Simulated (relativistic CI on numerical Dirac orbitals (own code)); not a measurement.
Lv³⁺: what numerical and physical settings do to a radial Dirac CI calculation

Reference input:

```
atom Lv  Z=116  charge=3  electrons=113
nucleus A=293  rms_radius_fm=6.1226
hamiltonian dirac-coulomb  breit=on  qed=on  c_scale=1
orbitals kli  potential=per-configuration
slater_scale 1
correlation none
mixing on
grid step=0.0125 r_max=80.9
scf mixing=0.4 start=green max_iterations=150 tolerance=2e-08 node_fill=0.05
configurations
  [Rn] 5f14 6d10 7s2 7p
end
```

Computed lowest total energy -52048.05040 Ha, first excitation 78487.2 cm⁻¹, 13 SCF steps. Runs with settings changed; * marks those that are bad on purpose (the QED terms keep the true α when c is scaled):

| Changed | Outcome | Lowest level | ΔE (Ha) | First excitation (cm⁻¹) | SCF steps | Message |
| --- | --- | --- | --- | --- | --- | --- |
| Slater scale 1.2 | converged | 7p 2P°_1/2 | 0 | 78487.2 | 13 |  |
| iteration limit 20 | converged | 7p 2P°_1/2 | 0 | 78487.2 | 13 |  |
| end of the grid at 121.35 bohr | converged | 7p 2P°_1/2 | -1.46e-11 | 78487.2 | 13 |  |
| Breit term off | converged | 7p 2P°_1/2 | -92.1 | 79598.0 | 13 |  |
| speed of light × 0.05 * | not converged |  |  |  | 1 | SCF of 1s2 2s2 2p6 3s2 3p6 3d10 4s2 4p6 4d10 4f14 5s2 5p6 5d10 5f14 6s2 6p6 6d10 7s2 7p stopped: an orbital could not be found |
| SCF tolerance 0.01 * | converged | 7p 2P°_1/2 | 0.000798 | 78263.0 | 7 |  |

With so few configurations and no correlation, terms lie too far apart (by 10 to 50 % near neutrality), their order can be wrong, and levels of other configurations are missing.
